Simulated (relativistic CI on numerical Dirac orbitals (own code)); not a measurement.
## Fl96+: sensitivity of the levels to the model

Base calculation: Dirac-Coulomb-Breit CI, separate exchange-only KLI orbitals for each configuration, a model potential for QED, unscaled Slater integrals.

Configurations in the expansion (outside the closed core [Ne]): 3s2 3p6, 3s2 3p5 3d, 3s 3p6 3d, 3s2 3p5 4s, 3s2 3p5 4p, 3s2 3p5 4d, 3s2 3p5 4f, 3s 3p6 4s, 3p6 3d2, 3p5 3d3, 3p5 3d2 4s, 3p5 3d2 4p, 3p5 3d2 4d, 3p5 3d2 4f. Double excitations out of closed p, d and f shells are left out; levels of such configurations are missing from the list, as are those of other unlisted configurations, and high levels can miss mixing partners.

The lowest level and the first level of each name with at least 55 % of one term (blank where a level has no safe partner in the second run):

```tsv
Level	Base (eV)	Shift (eV)
3s2 3p6 1S_0	0.00	0.00
3s2 3p5 3d 3P°_0	422.79	-1.25
3s2 3p5 3d 3P°_1	444.76	-1.25
3s2 3p5 3d 3F°_4	1005.51	-1.25
3s2 3p5 3d 3D°_3	1035.22	-1.25
3s2 3p5 3d 1P°_1	1086.03	-1.26
3s2 3p5 3d 3F°_2	3682.29	-1.24
3s 3p6 3d 3D_1	4112.62	-1.15
3s 3p6 3d 3D_2	4126.61	-1.15
3s 3p6 3d 3D_3	4684.87	-1.16
3s 3p6 3d 1D_2	4712.68	-1.15
3s2 3p5 4s 3P°_2	5883.51	-3.36
3s2 3p5 4s 1P°_1	5891.53	-3.34
3s2 3p5 4p 3D_3	7313.52	-3.02
```

At this charge energies of transitions that change n are usually good to better than 1 %, and those within a shell (Δn = 0) to a few per cent.

Problem. One thing was changed in a second run, which moved the levels as shown. Which?
A. QED terms removed
B. Breit term removed
C. configuration mixing switched off
D. one mean potential for all configurations
E. only the first 3 configurations

Solution. D. One mean potential for all configurations. One potential for all configurations removes the relaxation of the orbitals, which moves whole configurations and changes the integrals a little.

LS names give the leading component of a level, which can be under half, so a name can repeat, a term be missing and a line seem to break the LS rules.

Run times: of two timed runs behind this, the shorter took 1.7 s of wall time and the longer 2 s, on one thread of Arm Neoverse N1. The hosts were shared with other jobs.
